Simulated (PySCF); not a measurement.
Isomers of C6H11N, mass 97.089 u with the commonest isotopes. Theory: PBE0/def2-SVPD in PySCF (dipole) on a GFN2-xTB geometry, gas phase. One conformer each, none proved a minimum here; rigid rotors.

Problem. Order these by dipole moment, largest first.
A. `[CH2:1]=[CH:2][C@@H:3]1[NH:4][C@@H:5]1[CH2:6][CH3:7]` with C1–C2–C3–N4 0°, N4–C5–C6–C7 -161°
B. `[H]/[N:7]=[C:6]1\[C@H:2]([CH3:1])[CH2:3][CH2:4][CH2:5]1` with C1–C2–C3–C4 -154°, C2–C3–C4–C5 39°, C3–C4–C5–C6 -32°, C4–C5–C6–N7 -166°
C. `[CH2:1]=[C:2]1[CH2:3][CH2:4][C@@:5]1([CH3:6])[NH2:7]` with C4–C5–N7–H 176° and 57°
D. `[CH3:1][CH2:2][NH:3][C@:4]12[CH2:5][C@H:6]1[CH2:7]2` with C1–C2–N3–C4 179°, C2–N3–C4–C5 -97°

Solution. B (2.46 D), A (1.62 D), D (1.03 D), C (0.79 D).

Problem. Order these by rotational constant C, smallest first.
A. `[CH2:1]=[C:2]1[CH2:3][CH2:4][C@@:5]1([CH3:6])[NH2:7]` with C4–C5–N7–H 176° and 57°
B. `[CH2:1]=[N:2][CH2:3]/[CH:4]=[CH:5]\[CH2:6][CH3:7]` with C1–N2–C3–C4 -118°, N2–C3–C4–C5 117°, C4–C5–C6–C7 -107°
C. `[CH2:1]=[CH:2][C@@H:3]1[NH:4][C@@H:5]1[CH2:6][CH3:7]` with C1–C2–C3–N4 0°, N4–C5–C6–C7 -161°
D. `[CH3:1][CH2:2][NH:3][C@:4]12[CH2:5][C@H:6]1[CH2:7]2` with C1–C2–N3–C4 179°, C2–N3–C4–C5 -97°
E. `[H]/[N:7]=[C:6]1\[C@H:2]([CH3:1])[CH2:3][CH2:4][CH2:5]1` with C1–C2–C3–C4 -154°, C2–C3–C4–C5 39°, C3–C4–C5–C6 -32°, C4–C5–C6–N7 -166°

Solution. B (1236 MHz), D (1356 MHz), C (1656 MHz), E (1733 MHz), A (2141 MHz).

Problem. Order these by radius of gyration √(Σ m r²/M), smallest first.
A. `[CH2:1]=[CH:2][C@@H:3]1[NH:4][C@@H:5]1[CH2:6][CH3:7]` with C1–C2–C3–N4 0°, N4–C5–C6–C7 -161°
B. `[CH2:1]=[C:2]1[CH2:3][CH2:4][C@@:5]1([CH3:6])[NH2:7]` with C4–C5–N7–H 176° and 57°
C. `[H]/[N:7]=[C:6]1\[C@H:2]([CH3:1])[CH2:3][CH2:4][CH2:5]1` with C1–C2–C3–C4 -154°, C2–C3–C4–C5 39°, C3–C4–C5–C6 -32°, C4–C5–C6–N7 -166°
D. `[CH3:1][CH2:2][NH:3][C@:4]12[CH2:5][C@H:6]1[CH2:7]2` with C1–C2–N3–C4 179°, C2–N3–C4–C5 -97°
E. `[CH2:1]=[N:2][CH2:3]/[CH:4]=[CH:5]\[CH2:6][CH3:7]` with C1–N2–C3–C4 -118°, N2–C3–C4–C5 117°, C4–C5–C6–C7 -107°

Solution. B (1.730 Å), C (1.773 Å), A (1.876 Å), D (2.025 Å), E (2.108 Å).

```tsv
SMILES	point group	Ia (u·Å²)	Ib (u·Å²)	Ic (u·Å²)	κ	μa (D)	μb (D)	μc (D)
C=C1CC[C@@]1(C)N	C1	152.92	192.12	236.05	-0.16	0.76	0.20	0.04
CCN[C@]12C[C@H]1C2	–	70.63	352.89	372.65	-0.97	0.58	0.80	0.26
C=C[C@@H]1N[C@@H]1CC	C1	138.54	239.56	305.22	-0.54	0.64	1.49	0.04
[H]/N=C1/CCC[C@H]1C	C1	145.67	172.79	291.70	0.37	0.40	2.40	0.33
C=NC/C=C\CC	C1	118.98	335.22	408.88	-0.82	0.92	1.00	0.99
```

Timing: 5 timed runs behind this (TDDFT PBE0/def2-SVPD; inputs of 18 atoms) took 40 to 98 s of wall time each (median 60 s), on one thread of various Arm Neoverse and Intel Xeon processors (where recorded). Some hosts were shared, so the times are rough.
